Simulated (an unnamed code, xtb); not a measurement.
# Relative energy of two structures of B3BeH4Li

We compare X, a singlet given by its coordinates, with Y, a singlet given by its coordinates. Both are isolated molecules in the gas phase, relaxed with B3LYP-D3(BJ)/def2-SVP.

X (Å):

```yaml
atoms:
  - { symbol: B, position_ang: [-1.8266, -2.3947, 0.3885] }
  - { symbol: B, position_ang: [-1.8070, -0.7926, 0.5117] }
  - { symbol: B, position_ang: [-0.6982, -1.5917, -0.3438] }
  - { symbol: Be, position_ang: [-0.4552, 0.2240, -0.3607] }
  - { symbol: Li, position_ang: [-3.4146, -1.6630, 1.5786] }
  - { symbol: H, position_ang: [-2.3894, -3.4224, 0.7001] }
  - { symbol: H, position_ang: [-2.3160, 0.2219, 0.9600] }
  - { symbol: H, position_ang: [0.2877, -1.3541, -1.0233] }
  - { symbol: H, position_ang: [0.1100, 1.3952, -0.6615] }
```

Close contacts (Å): B1–B2 1.61, B1–B3 1.57, B1–Li5 2.12, B2–B3 1.61, B2–Be4 1.90, B2–Li5 2.12, B3–Be4 1.83, B1–H6 1.21, B2–H7 1.22, B3–H8 1.22, Be4–H9 1.33, Li5–H6 2.22, Li5–H7 2.27.

Y (Å):

```xyz
9

B     2.0885   -0.1324    1.5220
B     1.0251   -1.2121    1.6326
B     0.6005    0.4526    1.8407
Be    2.1866    1.6438    1.6425
Li    3.5238   -1.5125    1.1484
H     2.5783    2.9262    1.6703
H     0.3421   -2.1912    1.6813
H     0.4930    1.6834    1.9566
H    -0.5076   -0.0226    2.0069
```

Close contacts (Å): B1–B2 1.52, B1–B3 1.63, B1–Be4 1.78, B1–Li5 2.03, B2–B3 1.73, B2–Li5 2.56, B3–Be4 1.99, B2–H7 1.19, B3–H8 1.24, B3–H9 1.22, Be4–H6 1.34, Be4–H8 1.72.

Quicker runs give these differences E(Y) − E(X): GFN2-xTB +6.1 kcal/mol; HF/STO-3G +17.4 kcal/mol (at GFN2-xTB geometries); r2SCAN-D4/def2-SVP +16.6 kcal/mol (at GFN2-xTB geometries).

Estimate E(Y) − E(X) at the level CCSD(T)/def2-TZVP.

Calculated at CCSD(T)/def2-TZVP: E(Y) − E(X) = +16.2 kcal/mol, so structure X lies lower.

The same difference at several levels:

| level | geometry | E(Y) − E(X) (kcal/mol) | departure from the last row (kcal/mol) | job, with rough time for the two |
| --- | --- | --- | --- | --- |
| GFN2-xTB | GFN2-xTB | +6.1 | −10.1 | optimisation |
| HF/STO-3G | GFN2-xTB | +17.4 | +1.2 | single point, 0.2 s |
| r2SCAN-D4/def2-SVP | GFN2-xTB | +16.6 | +0.5 | single point, 2.5 s |
| B3LYP-D3(BJ)/def2-SVP | B3LYP-D3(BJ)/def2-SVP | +18.0 | +1.8 | optimisation, 29 s |
| HF/def2-TZVP | B3LYP-D3(BJ)/def2-SVP | +19.1 | +2.9 | part of the CCSD(T) run |
| MP2/def2-TZVP | B3LYP-D3(BJ)/def2-SVP | +16.2 | 0.0 | part of the CCSD(T) run |
| CCSD(T)/def2-TZVP | B3LYP-D3(BJ)/def2-SVP | +16.2 |  | single point, 29 s |

None of the levels shown reverses the order. The largest departure from CCSD(T)/def2-TZVP is that of GFN2-xTB, 10.1 kcal/mol.

With harmonic frequencies from B3LYP-D3(BJ)/def2-SVP (ideal gas, rigid rotor, one conformer each, 298.15 K, 1 atm): the zero-point term adds −0.2 kcal/mol; ΔH is +16.3 and ΔG +15.2 kcal/mol.

The correlated steps freeze 3 core orbitals; the last core shell of Be and Li is correlated, in a basis made for valence electrons. Codes used: unnamed code, xtb 6.7.1; the last row on 2 threads of Arm Neoverse V2 on a shared host.
